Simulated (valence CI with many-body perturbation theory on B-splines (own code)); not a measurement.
Values are calculated unless marked as measured or tabulated.
## Hyperfine factors and g values of Rg XXXVIII

Level of theory: relativistic CI+MBPT: six valence electrons over a frozen Dirac-Fock core [Xe] 4f14, a basis of 7 s, 7 p, 8 d, 6 f, 4 g, 1 h functions for each j, with the one-electron correlation potential Σ1, the two-electron term Σ2, the three-electron term Σ3, Breit, model QED; selected CI, second order for the rest, scaled by the run's own slope (own B-spline code, finite nucleus).

No measured spectrum was set against this ion. As an estimate, large intervals hold to a few tenths of a per cent, small ones and those within an open d or f shell to about a per cent. Not all symmetries were solved, so the list stops early. Among the levels kept, up to 450 cm⁻¹ of a level comes from second order outside the variational space, and about a tenth of that is noise between levels of different J, which matters for small intervals. Only levels of the ground parity were solved; by the run's estimate the other parity begins above the list, which can be wrong where configurations are misplaced. The start configuration was taken from a lighter ion of the sequence.

A/g_I is the dipole constant over the nuclear g factor μ/I (μ in nuclear magnetons, uniformly magnetised nucleus), B/Q the quadrupole constant per barn. Both hold the static response of the core; the bare values leave it out. Large factors of s and p1/2 electrons are usually good to 5 to 10 %; those of open d and f shells near neutrality can be off by tens of per cent, and small factors of p3/2, d and f electrons come from cancelling terms and can be off by a factor of two or in sign, in half-filled shells by more. B is blank for J = 1/2, where it vanishes, and for nearly pure S terms. Energies count from the lowest level. Levels with J = 0 are left out.

Levels are named by their leading jj configuration (3d3/2^4 stands for four electrons in 3d with j = 3/2), which in mixed levels can hold well under half, so a name can repeat and another be missing.

| Level | E (eV) | g | A/g_I (MHz) | A/g_I bare | B/Q (MHz/b) | B/Q bare |
| --- | --- | --- | --- | --- | --- | --- |
| (5d3/2^4 5d5/2^2) J=4 | 0.000 | 1.224 | 8550 | 12200 | 24300 | 21700 |
| (5d3/2^4 5d5/2^2) J=2 | 2.313 | 1.239 | 8140 | 12100 | -15700 | -13900 |
| (5d3/2^3 5d5/2^3) J=3 | 34.169 | 1.327 | 2410 | 6850 | -2810 | -2940 |
| (5d3/2^3 5d5/2^3) J=4 | 34.514 | 1.192 | 9560 | 12600 | 26100 | 24300 |
| (5d3/2^3 5d5/2^3) J=1 | 35.669 | 1.227 | 9420 | 13500 | -7880 | -6670 |
| (5d3/2^3 5d5/2^3) J=5 | 37.240 | 1.134 | 13300 | 15900 | 15500 | 14500 |

Timing: the calculation behind this took 43 min on one thread of Intel Xeon at 2.3 GHz. The host was shared with other jobs, which can slow a run.
